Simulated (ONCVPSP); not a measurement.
# silicon: ONCV pseudisation with LDA (Perdew-Wang 92), scalar-relativistic reference atom.

ONCVPSP 4.0.1 input, shortened (lines: element, Z, core and valence counts, functional; n l f; lmax; l rc ep ncon nbas qcut; lloc lpopt rc5 dvloc0; l nproj debl; icmod fcfact rcfact), LDA (Perdew-Wang 92), scalar-relativistic:

```
  Si 14.00    3    2  -001012      upf
    1    0    2.00
    2    0    2.00
    2    1    6.00
    3    0    2.00
    3    1    2.00
    1
    0    1.40    0.00    3    7    4.30
    1    1.60    0.00    4    8    4.60
    4    5    1.30    6.00
    0    1    2.20
    1    2    3.60
    0    0.00    0.00
```

All-electron outer shells of the reference configuration (LDA (PZ), scalar-relativistic, ld1.x):

```tsv
shell	level (eV)	outermost node (bohr)	outermost maximum (bohr)
2s	-138.73	0.15	0.45
2p	-95.60	–	0.39
3s	-10.88	0.72	1.77
3p	-4.17	0.72	2.14
```

(1) Estimate the cutoffs (Ha) at which the residual kinetic energy of the hardest occupied pseudo-wave falls to 1 and 0.1 mHa per electron.

(2) What does a ghost test show?

(3) Which valence shell sets the plane-wave cutoff?

(4) Tests: 3s2 3p1; 3s2 3p0; 3s1 3p0; 3s0 3p4. Which has the largest error in its energy relative to the reference configuration, and how large is it?

Answers

(1) 7.8 Ha and 16 Ha. The cutoffs count occupied waves only; projector 2 of the p channel, the hardest unoccupied one, needs 93 Ha at the loose tolerance.

(2) No bound ghost flagged; no localised positive-energy state flagged.

(3) 3s: 8 Ha for 1 mHa per electron, against 3 Ha for 3p.

(4) 3s1 3p0, with +230 meV (all-electron minus pseudo) on +58.07 eV.

Cost: the ONCVPSP run behind this needed 1.5 s on one thread (processor not recorded).
